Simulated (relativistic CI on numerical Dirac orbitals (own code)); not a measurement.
Forbidden lines of Mt⁷⁴⁺

Calculated at this level of theory: Dirac-Coulomb-Breit CI, KLI orbitals optimised for each configuration, model QED (radiative potential, 1s self-energy scaled to tabulated hydrogen-like ionisation energies), unscaled Slater integrals (own radial code, finite nucleus).

Configuration list (outside the closed core [Ar] 3d10): 4s2.4p5, 4s2.4p4.4d, 4s.4p6, 4s2.4p4.4f, 4s.4p5.4d, 4s.4p5.4f, 4s2.4p3.4d.4f, 4s.4p4.4d2, 4p6.4d, 4p6.4f, 4p5.4d2, 4p4.4d3, 4p4.4d2.4f. Double excitations out of closed p, d and f shells are left out; levels of such configurations are missing from the list, as are those of other unlisted configurations, and high levels can miss mixing partners.

| λ vac (nm) | Lower | Upper | Type | A (s⁻¹) | log gf |
| --- | --- | --- | --- | --- | --- |
| 0.83948 | 4s2.4p4.4d 2F_7/2 [5] | 4s.4p4.4d2 2H_11/2 [189] | E2 | 1.43e+10 | -2.74 |
| 0.86348 | 4s2.4p4.4d 2F_7/2 [5] | 4s.4p4.4d2 4G_11/2 [167] | E2 | 3.76e+09 | -3.30 |
| 0.86469 | 4s2.4p4.4d 4D_3/2 [2] | 4s.4p4.4d2 6D_7/2 [165] | E2 | 1.67e+09 | -3.83 |
| 0.86575 | 4s2.4p4.4d 4D_3/2 [2] | 4s.4p4.4d2 4D_7/2 [163] | E2 | 2.66e+09 | -3.62 |
| 0.86578 | 4s2.4p4.4d 4D_5/2 [3] | 4s.4p4.4d2 6D_9/2 [166] | E2 | 1.97e+09 | -3.65 |
| 0.86974 | 4s2.4p4.4d 4P_1/2 [4] | 4s.4p4.4d2 4P_5/2 [164] | E2 | 2.68e+09 | -3.74 |
| 0.92240 | 4s2.4p4.4d 4D_5/2 [3] | 4s.4p4.4d2 2D_3/2 [160] | E2 | 4.51e+09 | -3.64 |
| 0.92366 | 4s2.4p4.4d 2F_7/2 [5] | 4s.4p4.4d2 2D_3/2 [160] | E2 | 6.20e+09 | -3.50 |
| 0.92767 | 4s2.4p4.4d 4F_9/2 [8] | 4s.4p4.4d2 2H_11/2 [189] | E2 | 2.96e+09 | -3.34 |
| 0.93380 | 4s2.4p4.4d 4D_3/2 [2] | 4s.4p4.4d2 4D_1/2 [147] | E2 | 1.05e+10 | -3.56 |
| 0.93385 | 4s2.4p4.4d 4D_5/2 [3] | 4s.4p4.4d2 4F_3/2 [154] | E2 | 7.03e+09 | -3.43 |
| 0.93413 | 4s2.4p4.4d 4P_1/2 [4] | 4s.4p4.4d2 4F_3/2 [154] | E2 | 3.53e+09 | -3.73 |
| 0.93548 | 4s2.4p4.4d 2F_7/2 [5] | 4s.4p4.4d2 2G_7/2 [153] | E2 | 7.77e+09 | -3.09 |
| 0.93562 | 4s2.4p4.4d 2F_7/2 [5] | 4s.4p4.4d2 2F_5/2 [152] | E2 | 3.19e+09 | -3.60 |
| 0.93646 | 4s2.4p4.4d 2D_3/2 [6] | 4s.4p4.4d2 4P_1/2 [159] | E2 | 9.41e+09 | -3.61 |
| 0.93648 | 4s2.4p4.4d 2F_7/2 [5] | 4s.4p4.4d2 2F_5/2 [151] | E2 | 2.80e+09 | -3.66 |
| 0.94546 | 4s2.4p4.4d 4D_3/2 [2] | 4s.4p4.4d2 4P_5/2 [144] | E2 | 3.23e+09 | -3.59 |
| 0.94735 | 4s2.4p4.4d 2D_3/2 [6] | 4s.4p4.4d2 2F_5/2 [152] | E2 | 6.11e+09 | -3.31 |
| 0.94824 | 4s2.4p4.4d 2D_3/2 [6] | 4s.4p4.4d2 2F_5/2 [151] | E2 | 6.45e+09 | -3.28 |
| 0.95011 | 4s2.4p4.4d 4D_5/2 [3] | 4s.4p4.4d2 4P_5/2 [144] | E2 | 2.39e+09 | -3.71 |
| 0.95144 | 4s2.4p4.4d 2F_7/2 [5] | 4s.4p4.4d2 4P_5/2 [144] | E2 | 1.66e+09 | -3.87 |
| 0.95574 | 4s2.4p4.4d 2F_7/2 [7] | 4s.4p4.4d2 4G_11/2 [167] | E2 | 6.91e+09 | -2.94 |
| 0.95619 | 4s2.4p4.4d 4D_5/2 [3] | 4s.4p4.4d2 4F_9/2 [143] | E2 | 4.34e+09 | -3.23 |
| 0.95642 | 4s2.4p4.4d 2D_3/2 [6] | 4s.4p4.4d2 4F_3/2 [145] | E2 | 2.79e+09 | -3.81 |
| 0.95677 | 4s2.4p4.4d 4F_9/2 [8] | 4s.4p4.4d2 4H_13/2 [168] | E2 | 7.28e+09 | -2.85 |
| 0.95748 | 4s2.4p4.4d 4D_3/2 [2] | 4s.4p4.4d2 4F_7/2 [139] | E2 | 4.48e+09 | -3.31 |
| 0.95754 | 4s2.4p4.4d 2F_7/2 [5] | 4s.4p4.4d2 4F_9/2 [143] | E2 | 7.94e+09 | -2.96 |
| 0.95991 | 4s2.4p4.4d 2F_7/2 [7] | 4s.4p4.4d2 6D_9/2 [166] | E2 | 3.07e+09 | -3.37 |
| 0.96124 | 4s2.4p4.4d 4D_3/2 [2] | 4s.4p4.4d2 6D_3/2 [137] | E2 | 2.60e+09 | -3.84 |
| 0.96124 | 4s2.4p4.4d 4F_9/2 [8] | 4s.4p4.4d2 6D_9/2 [166] | E2 | 9.85e+08 | -3.87 |
| 0.96225 | 4s2.4p4.4d 4D_5/2 [3] | 4s.4p4.4d2 4F_7/2 [139] | E2 | 2.60e+09 | -3.54 |
| 0.96340 | 4s2.4p4.4d 4D_5/2 [3] | 4s.4p4.4d2 6F_5/2 [138] | E2 | 2.07e+09 | -3.76 |
| 0.96361 | 4s2.4p4.4d 2F_7/2 [5] | 4s.4p4.4d2 4F_7/2 [139] | E2 | 1.00e+09 | -3.95 |
| 0.96370 | 4s2.4p4.4d 4P_1/2 [4] | 4s.4p4.4d2 6F_5/2 [138] | E2 | 2.58e+09 | -3.67 |
| 0.96469 | 4s2.4p4.4d 4F_9/2 [8] | 4s.4p4.4d2 6D_7/2 [165] | E2 | 8.67e+08 | -4.01 |
| 0.96667 | 4s2.4p4.4d 4D_3/2 [2] | 4s.4p4.4d2 6D_1/2 [133] | E2 | 2.19e+09 | -4.21 |
| 0.96685 | 4s2.4p4.4d 4F_9/2 [8] | 4s.4p4.4d2 6G_11/2 [162] | E2 | 3.64e+09 | -3.21 |
| 0.97023 | 4s2.4p4.4d 4F_9/2 [8] | 4s.4p4.4d2 6F_9/2 [161] | E2 | 1.35e+09 | -3.72 |
| 0.97153 | 4s2.4p4.4d 4D_5/2 [3] | 4s.4p4.4d2 6D_1/2 [133] | E2 | 1.75e+09 | -4.30 |
| 1.5024 | 4s2.4p4.4d 2F_7/2 [5] | 4s2.4p3.4d.4f 2H_11/2 [57] | E2 | 1.60e+09 | -3.19 |
| 1.5073 | 4s2.4p4.4d 4D_3/2 [2] | 4s2.4p3.4d.4f 2G_7/2 [48] | E2 | 1.02e+09 | -3.55 |
| 1.5082 | 4s2.4p4.4d 4D_5/2 [3] | 4s2.4p3.4d.4f 2G_9/2 [51] | E2 | 9.92e+08 | -3.47 |
| 1.5543 | 4s2.4p4.4d 4D_5/2 [3] | 4s2.4p4.4d 2G_7/2 [45] | E2 | 4.24e+08 | -3.91 |
| 1.5579 | 4s2.4p4.4d 2F_7/2 [5] | 4s2.4p4.4d 2G_7/2 [45] | E2 | 7.86e+08 | -3.64 |
| 1.5579 | 4s2.4p4.4d 2F_7/2 [5] | 4s2.4p4.4d 2G_7/2 [45] | M1 | 1.61e+09 | -3.33 |

Terms are leading LS components. Brackets give the number of a level in order of energy, since labels repeat. The list gives strong lines, with weight on those to low levels, among the lowest 200 of 2132 levels, so that lines to higher ones, which can be the strongest, are missing. Levels whose partners in the same complex of configurations lie outside the list can be far off, and so can their lines. Rates are taken at the computed energies, electric ones in the length gauge.

At this charge energies of transitions that change n are usually good to better than 1 %, and those within a shell (Δn = 0) to a few per cent.

LS names give the leading component of a level, which can be under half, so a name can repeat, a term be missing and a line seem to break the LS rules.

Time and hardware: the calculation behind this took 2.3 s of wall time on one thread of Arm Neoverse N1. The host was shared with other jobs, which can slow a run.
